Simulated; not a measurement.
Consider the ligand exchange at the Si–C bond: `NC(F)[SiH2]Cl` + `N[SiH2]N` → `N[SiH2]N[SiH2]Cl` + `NCF`.

Gas-phase electronic energies from the program, PBE0-D4/def2-TZVP geometries. CBS: MP2 limit from def2 TZ/QZ plus the TZ coupled-cluster correction, frozen cores. This one scheme is used for every species. Functionals use def2-TZVPP. B3LYP here is the variant with VWN-RPA as its local correlation; programs differ in this. Each species was taken in one conformer, which may not be the lowest.

```tsv
level	ΔE (kcal/mol)
r2SCAN-D4	-22.4
B3LYP-D4	-23.0
B2PLYP	-23.4
B3LYP	-22.4
```

(1) What does CCSD(T)/CBS give? (Best estimate.)

Largest T1 diagnostic among the species: 0.011.

## Answers

(1) Computed: -23.5 kcal/mol. The listed levels differ from it by 1.1, 0.5, 0.1, 1.1 kcal/mol.

From PBE to PBE0 (25 % exact exchange), in def2-TZVPP and without D4, ΔE moves by −1.7 kcal/mol. In def2-TZVPP, CCSD(T) changes the Hartree–Fock value by +2.5 kcal/mol (the triples alone add +0.3 kcal/mol) and MP2 changes it by +1.7 kcal/mol.

CCSD(T)/CBS has its own doubt, a few kJ/mol and more with outer-core shells, so smaller differences from it don't rank the levels.

Wall times of runs on species here: CCSD(T)/def2-TZVPP single point (4 runs), 3.8 s to 4.6 min each. They ran on 2 to 4 threads of various AMD EPYC and Arm Neoverse processors, plus one NVIDIA H100 GPU for one of the runs. Shared hosts and GPUs; development build.
